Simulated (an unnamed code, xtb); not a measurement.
## CHClFTe+: 5 structures ranked

5 gas-phase structures of CHClFTe+, found in a search over its isomers (lower ones may exist). Each was relaxed with GFN2-xTB:

A. `F/C=[Te+]\Cl`, a singlet
B. a singlet given by its coordinates
C. `F/C=[Te+]/Cl`, a singlet
D. a singlet given by its coordinates
E. `F/[Te+]=C/Cl`, a singlet

D (Å):

```yaml
atoms:
  - { symbol: C, position_ang: [-0.8333, -1.4896, 1.2507] }
  - { symbol: Cl, position_ang: [-0.3994, -2.9354, 1.8535] }
  - { symbol: F, position_ang: [-0.0576, -0.4795, 1.5044] }
  - { symbol: Te, position_ang: [-2.5198, -1.1578, 0.1189] }
  - { symbol: H, position_ang: [-2.1794, 0.4312, -0.0323] }
```

Close contacts (Å): C1–Cl2 1.63, C1–F3 1.30, C1–Te4 2.06, Te4–H5 1.63.

B (Å):

```
atom    x (Å)    y (Å)    z (Å)
   C   0.2116   0.1296  -1.0930
  Cl   0.8341   1.4677  -0.4473
   F  -0.4226  -0.2797   1.6324
  Te  -0.7287  -1.2998   0.0273
   H   0.2819  -0.0416  -2.1706
```

Close contacts (Å): C1–Cl2 1.61, C1–Te4 2.05, F3–Te4 1.93, C1–H5 1.09.

Q: Make a reasoned guess at their ranking by r2SCAN-D4/def2-SVP//GFN2-xTB single-point energy.

A: Calculated order at r2SCAN-D4/def2-SVP//GFN2-xTB: A (0.0), C (0.3), D (2.8), B (8.2), E (9.3) kcal/mol. Less than 1 kcal/mol parts A and C, so the order within that pair means little.

Energies above the lowest of each column, in kcal/mol; the last columns are at r2SCAN-D4/def2-SVP geometries (a dash: not run or not comparable):

| structure | GFN2-xTB | HF/STO-3G | r2SCAN-D4/def2-SVP//GFN2-xTB | r2SCAN-D4/def2-SVP | CCSD(T)/def2-TZVP |
| --- | --- | --- | --- | --- | --- |
| A | 0.0 | 0.8 | 0.0 | 0.0 | 0.0 |
| C | 2.4 | 0.0 | 0.3 | 0.5 | 0.6 |
| D | 12.5 | 16.1 | 2.8 | 3.0 | 7.1 |
| B | 8.9 | 46.6 | 8.2 | 8.4 | – |
| E | 10.3 | 46.5 | 9.3 | 9.3 | – |

CCSD(T)/def2-TZVP has A and C within 1 kcal/mol of each other at the bottom, and every level picks one of them. Frequencies (r2SCAN-D4/def2-SVP) were run for A, C, D alone. Large T1 diagnostics make some coupled-cluster values less sure. Atoms past krypton carry core potentials in the def2 sets, without spin–orbit terms.

Over these structures GFN2-xTB departs from r2SCAN-D4/def2-SVP//GFN2-xTB by 2.8 kcal/mol on average once a common shift is removed. The r2SCAN-D4/def2-SVP//GFN2-xTB energy: about 2.4 s on a shared host (unnamed code, xtb 6.7.1).

Hardware used for the timed runs behind this: one thread of Arm Neoverse V2. The machines were shared with other jobs. The unnamed code was a development build.
